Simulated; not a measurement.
At XV, configuration [Xe] 4f14 5d3. All-electron calculation, scalar-relativistic Kohn-Sham, PBE, spin-polarised, spherical densities, finite nucleus; open shells are filled with parallel spins first (spin-orbit coupling, left out, can overturn this in heavy ions); Fermi nuclear charge, rms radius 5.5391 fm. Program: a radial shooting solver on a logarithmic mesh with Libxc functionals.

Unscreened Slater integrals over Kohn-Sham orbitals (eV). They are taken over the spin-up orbitals.

| integral | value |
|---|---|
| F0(5d,5d) | 25.404 |
| F2(5d,5d) | 13.664 |
| F4(5d,5d) | 9.3971 |
| F0(5d,5p) | 26.953 |
| F2(5d,5p) | 14.299 |
| G1(5d,5p) | 17.813 |
| G3(5d,5p) | 11.325 |
| F0(5d,5s) | 27.961 |
| G2(5d,5s) | 12.736 |
| F0(5d,4f) | 31.803 |
| F2(5d,4f) | 9.0254 |
| F4(5d,4f) | 4.4853 |
| G1(5d,4f) | 2.7544 |
| G3(5d,4f) | 2.8438 |
| G5(5d,4f) | 2.3587 |
| F0(5p,5p) | 28.950 |
| F2(5p,5p) | 15.755 |
| F0(5p,5s) | 30.307 |
| G1(5p,5s) | 20.413 |
| F0(5p,4f) | 35.393 |
| F2(5p,4f) | 11.362 |
| G2(5p,4f) | 3.8094 |
| G4(5p,4f) | 3.4200 |
| F0(5s,5s) | 31.973 |
| F0(5s,4f) | 38.378 |
| G3(5s,4f) | 4.7666 |
| F0(4f,4f) | 59.941 |
| F2(4f,4f) | 30.520 |
| F4(4f,4f) | 19.610 |
| F6(4f,4f) | 14.248 |

Derived for the open shells (J is the average intra-shell exchange parameter used in DFT+U). 5d: Racah B = F2/49 - 5 F4/441 = 0.1723 eV, C = 35 F4/441 = 0.7458 eV, C/B = 4.33, F4/F2 = 0.688, J = (F2 + F4)/14 = 1.647 eV.

Timing: the calculation behind this took 0.35 s of wall time on one thread (processor not recorded).
